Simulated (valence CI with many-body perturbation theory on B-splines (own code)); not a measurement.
# No89+: what the settings do

Calculated by configuration interaction combined with many-body perturbation theory (CI+MBPT): three valence electrons over a frozen Dirac-Fock core [Ne], a basis of 6 s, 6 p, 5 d, 3 f, 1 g functions for each j, with the one-electron correlation potential Σ1, the two-electron term Σ2, the three-electron term Σ3, Breit, model QED; selected CI, second order for the rest, scaled by the run's own slope (own B-spline code, finite nucleus).

No measured spectrum was set against this ion. As an estimate, large intervals hold to a few tenths of a per cent, small ones and those within an open d or f shell to about a per cent.

The reference run has the lowest level (3s^2 3p1/2) J=1/2 and an ionisation energy of 15176.6 eV. Its largest variational space holds 2877 state functions.

Levels are named by their leading jj configuration (3d3/2^4 stands for four electrons in 3d with j = 3/2), which in mixed levels can hold well under half, so a name can repeat and another be missing. Letters in brackets count levels of one name in rising energy.

Changed runs:
A. shift of the energy in Σ1 (hartree) 0 → 47.022
B. natural orbitals for correlation on → off
C. correlating orbitals by l 3 3 3 2 1 → 4 4 3 0 0; Breit term on → off
D. cutoff of virtual states (hartree) 20808 → 1410.67 (bad on purpose)

Excitation energies of the reference run in cm⁻¹, and shifts in cm⁻¹:

```csv
Level,Reference,A,B,C,D
(3s 3p1/2^2) J=1/2,2344370,-127,-193,-121763,+950
(3s^2 3p3/2) J=3/2,14545100,+200,-1622,+159565,-1660
(3s 3p1/2 3p3/2) J=3/2 [a],16483500,+75,-2737,+44309,-789
(3s 3p1/2 3p3/2) J=5/2,16715900,+74,-2388,+63095,-840
(3s 3p1/2 3p3/2) J=3/2 [b],16889500,+97,-2101,+85514,-1392
(3s 3p1/2 3p3/2) J=1/2,17086200,+75,-1793,+43089,-781
(3s^2 3d3/2) J=3/2,17481600,+119,-892,+134919,-1987
(3s 3p1/2 3d3/2) J=3/2 [a],19014500,+11,-2920,+35322,-1557
(3s 3p1/2 3d3/2) J=5/2,19265800,+16,-2522,+69602,-1798
(3p1/2^2 3p3/2) J=3/2,19284300,-25,-2267,-24554,-511
(3s 3p1/2 3d3/2) J=1/2,19624900,+17,-1659,+46745,-1824
(3s 3p1/2 3d3/2) J=3/2 [b],19803600,-1.9,-1411,+24031,-1251
Ionisation energy (eV),15176.6,+0.082,-0.6,+34.7,-0.5
```

Run times: 5 timed runs behind this took 6.5 to 9 s of wall time each (median 8.2 s), on one thread of Arm Neoverse V1. The hosts were shared, so the times are rough.
